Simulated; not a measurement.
`F[B](Cl)[GeH3]` + `CCO` → `CCOB(F)Cl` + GeH₄ at 400 K and 1 bar (cleavage of the B–Ge bond).

Gas-phase electronic energies from the program, PBE0-D4/def2-TZVP geometries. CCSD(T)/CBS is the MP2 limit (def2-TZVPP, def2-QZVPP) plus CCSD(T) − MP2 in def2-TZVPP, frozen cores. For Ge outer-core shells are correlated without core-valence functions, which leaves a few kJ/mol of doubt a bond. Scalar relativity is left out up to krypton. Each species was taken in one conformer, which may not be the lowest.

```tsv
species	CCSD(T)/CBS energy (Eh)	H − E (kJ/mol)	S (J/(mol·K))
`F[B](Cl)[GeH3]`	-2662.36419	109.6	371.9
`CCO`	-154.88256	231.6	290.7
`CCOB(F)Cl`	-738.80871	242.0	383.8
GeH₄	-2078.49493	93.6	231.8
```

H − E and S are ideal-gas, rigid-rotor, harmonic terms from PBE0-D4/def2-TZVP, for one conformer and one mirror image of each species. 1 Eh = 2625.50 kJ/mol, R = 8.31446 J/(mol·K).

Problem. By hand: ΔE, ΔH, ΔS and ΔG.

Solution. ΔE = (-738.80871) + (-2078.49493) − (-2662.36419) − (-154.88256) = -0.05689 Eh = -149.4 kJ/mol. Δ(H − E) = 242.0 + 93.6 − 109.6 − 231.6 = -5.6, so ΔH = -155.0 kJ/mol. ΔS = 383.8 + 231.8 − 371.9 − 290.7 = -47.0 J/(mol·K). ΔG = -155.0 − 400 × (-47.0)/1000 = -136.2 kJ/mol.

Problem. By hand: the equilibrium constant, and the temperature at which ΔG would vanish if ΔH and ΔS stayed fixed.

Solution. log₁₀ K = −ΔG/(RT ln 10) = 17.8. ΔG = 0 at ΔH/ΔS = 3298 K, far beyond where these terms or the molecules hold.

ΔH outweighs TΔS. A doubt of 5 kJ/mol in ΔE shifts log₁₀ K by 0.7 here. Other conformers and mirror images would add mixing entropy, several J/(mol·K) or more a flexible species. Modes under 60 cm⁻¹, often nearly free rotors, make the harmonic entropy too high. These are equilibria of isolated gas molecules and say nothing of rates. Largest T1 diagnostic: 0.013 (customary marks: 0.02 for closed shells, 0.045 for open ones).

Wall-clock times of runs on species here (5 to 11 atoms): PBE0-D4/def2-TZVPP single point (4 runs), 0.7 to 2.9 s each on 2 to 4 threads; MP2/def2-QZVPP single point (3 runs), 15 to 23 s each on 2 to 4 threads; CCSD(T)/def2-QZVPP single point, 33 s on 2 threads; PBE0-D4/def2-TZVP vibrational analysis (4 runs), 17 s to 2.6 min each on 2 to 4 threads. The processor was AMD EPYC 7B13 (where recorded). Some hosts were shared, so the times are rough. The program was a development build.
